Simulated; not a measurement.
`C[CH2][GaH][CH3]` and `[CH3][GaH][CH2]O` differ in one atom or group.

PBE0-D4/def2-TZVP geometries, multiplicity 1. Each molecule was computed in one conformer, which needn't be the lowest.

Scalar relativity is left out up to krypton.

```json
{"property": "LUMO energy (ωB97M-V/def2-TZVPP) / eV", "`C[CH2][GaH][CH3]`": "0.69"}
{"property": "HOMO–LUMO gap (ωB97M-V/def2-TZVPP) / eV", "`C[CH2][GaH][CH3]`": "10.13"}
{"property": "zero-point energy (PBE0-D4/def2-TZVP) / kJ/mol", "`C[CH2][GaH][CH3]`": "279.4"}
{"property": "LUMO energy (B3LYP/def2-TZVPP) / eV", "`C[CH2][GaH][CH3]`": "-1.24"}
{"property": "size of the dipole moment (B3LYP/def2-TZVPP) / D", "`C[CH2][GaH][CH3]`": "0.57"}
{"property": "HOMO energy (B3LYP/def2-TZVPP) / eV", "`C[CH2][GaH][CH3]`": "-7.04"}
```

(1) What does the change do to each property? (Best estimate.)

Results:

(1) The program gave:
| property | `[CH3][GaH][CH2]O` | shift |
| --- | --- | --- |
| LUMO energy (ωB97M-V/def2-TZVPP) / eV | 0.48 | -0.21 |
| HOMO–LUMO gap (ωB97M-V/def2-TZVPP) / eV | 9.59 | -0.54 |
| zero-point energy (PBE0-D4/def2-TZVP) / kJ/mol | 218.0 | -61.4 |
| LUMO energy (B3LYP/def2-TZVPP) / eV | -1.46 | -0.22 |
| size of the dipole moment (B3LYP/def2-TZVPP) / D | 1.43 | 0.86 |
| HOMO energy (B3LYP/def2-TZVPP) / eV | -6.63 | 0.41 |

With PBE0 the HOMO rises by 0.40 eV and the LUMO falls by 0.22 eV, so the gap narrows by about 0.62 eV. PBE moves the HOMO by 0.59 eV and ωB97M-V by 0.33 eV. The zero-point energy changes by -61.4 kJ/mol with -6 modes. Dipoles are sizes alone; their direction can turn.

B3LYP here is the variant with VWN-RPA as its local correlation; programs differ in this.

Positive LUMOs are unbound, so they and the gaps depend on the basis.

Wall times of runs on species here (11 to 13 atoms): PBE0-D4/def2-TZVPP single point (2 runs), 2.8 to 4.5 s each; B97M-V/def2-TZVPP single point (2 runs), 8.5 to 15 s each; wB97M-V/def2-TZVPP single point (2 runs), 11 to 18 s each; PBE0-D4/def2-TZVP relaxation (2 runs), 42 s to 4.6 min each; PBE0-D4/def2-TZVP vibrational analysis (2 runs), 2.6 to 3.7 min each. They ran on 4 threads of Arm Neoverse N1 (where recorded). Some hosts were shared, and the program was a development build.
